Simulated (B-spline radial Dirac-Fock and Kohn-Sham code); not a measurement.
# Scattering functions of Rb¹⁷⁺

System: the Rb¹⁷⁺ ion, configuration [Ar] 3d2.

The run's input, task.json:

```json
{"items": [{
  "Z": 37,
  "q": 17,
  "cfg": [[1, 0, 2], [2, 0, 2], [2, 1, 6], [3, 0, 2], [3, 1, 6], [3, 2, 2]],
  "A": 85,
  "rrms": 4.2036,
  "do": ["scatter"],
  "s": [0.0, 0.08, 0.09, 0.11, 0.14, 0.17, 0.2, 0.25, 0.3, 0.36, 0.44, 0.54, 0.66, 0.8, 0.97, 1.18, 1.44, 1.75, 2.12, 2.58, 3.14, 3.82, 4.65],
  "pz": [0, 0.1, 0.15, 0.21, 0.31, 0.45, 0.65, 0.95, 1.4, 2.0, 2.9, 4.3, 6.2, 9.1, 13.0, 19.0, 28.0, 41.0, 59.0, 87.0, 130.0],
  "hv_scatter": [1000, 2000, 5000, 10000, 30000, 200000, 500000, 1000000]
}]}
```

Run with: `python xray_run.py task.json out`

Level of theory: Dirac-Fock orbitals of the configuration average with a finite nucleus; a radial finite-basis atomic code. f₀ is the Fourier transform of the spherical electron density, S the Waller-Hartree incoherent function, and s = sin θ/λ. The electron scattering factor follows from the Mott-Bethe formula f_e = 0.023934 Å⁻¹·(Z − f₀)/s².

```tsv
s (Å⁻¹)	f₀	S	f_e (Å)
0	20.000	0.000	–
0.08	19.876	0.126	64.037
0.09	19.844	0.159	50.693
0.11	19.767	0.237	34.086
0.14	19.626	0.380	21.216
0.17	19.452	0.554	14.533
0.2	19.247	0.758	10.622
0.25	18.844	1.156	6.953
0.3	18.368	1.618	4.955
0.36	17.717	2.237	3.561
0.44	16.743	3.138	2.504
0.54	15.419	4.318	1.771
0.66	13.785	5.719	1.276
0.8	11.972	7.228	0.936
0.97	10.078	8.811	0.685
1.18	8.319	10.392	0.493
1.44	6.918	11.886	0.347
1.75	5.924	13.218	0.243
2.12	5.086	14.444	0.170
2.58	4.137	15.643	0.118
3.14	3.103	16.721	0.082
3.82	2.201	17.583	0.057
4.65	1.593	18.230	0.039
```

f₀ starts at the number of electrons, 20, and has fallen to half at s ≈ 0.98 Å⁻¹. The sum of ⟨r²⟩ over the electrons is 2.631 bohr². For an ion f_e diverges as s goes to zero, because of the net charge.

Values without a named source are computed, but for edge energies of neutral atoms, which are taken from tables.
